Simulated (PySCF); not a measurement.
Q: What does the PBE0-D3(BJ)/def2-SVP structure of Ag(CO)(N(SiH3)2), `[O+]#[C-]->[Ag][N]([SiH3])[SiH3]` look like in three dimensions? (Singlet state.)

A: 
```
atom  x, y, z in Å
Ag1   -0.0298    0.0717    1.7633
C2    -0.0771    0.1420    3.7449
O3    -0.1023    0.1811    4.8714
N4     0.0101   -0.0054   -0.2496
Si5    1.0921    1.0439   -1.0967
Si6   -1.0239   -1.1422   -1.0429
H7     2.1258    0.3016   -1.8963
H8     1.8311    1.9138   -0.1215
H9     0.3860    1.9561   -2.0597
H10   -1.9620   -0.4937   -2.0215
H11   -1.8661   -1.8617   -0.0295
H12   -0.2684   -2.1900   -1.8109
```

Any rigid rotation of these coordinates is as good. Atoms count from 1 in this order. N4 (nitrogen bonded to Ag and 2 Si) is planar (angles 123.3°, 118.6° and 118.1°, sum 360.0°, 0.01 Å off the plane of its three neighbours). The 6 heavy atoms lie in one plane (0.004 Å rms). Si5 (silicon bonded to N and 3 H) is distorted tetrahedral (angles from 106.4° to 113.0°).

Bonds between heavy atoms (Å): Ag1–C2 1.983, Ag1–N4 2.015, C2–O3 1.127, N4–Si5 1.729, N4–Si6 1.729.

Method: PBE0-D3(BJ)/def2-SVP geometry optimisation, gas phase, def2 core potentials past Kr (PySCF).

Point group: near C2v, missed by 0.12 Å at most; the miss may be what the optimiser left on a soft mode (Cs holds within 0.08 Å). No frequency check.

Time and hardware: the PBE0-D3(BJ)/def2-SVP geometry optimisation behind this (12 atoms in its input) needed 92 s of wall time on one thread of Arm Neoverse V1, with a peak memory of 0.54 GiB. The host was shared with other jobs.
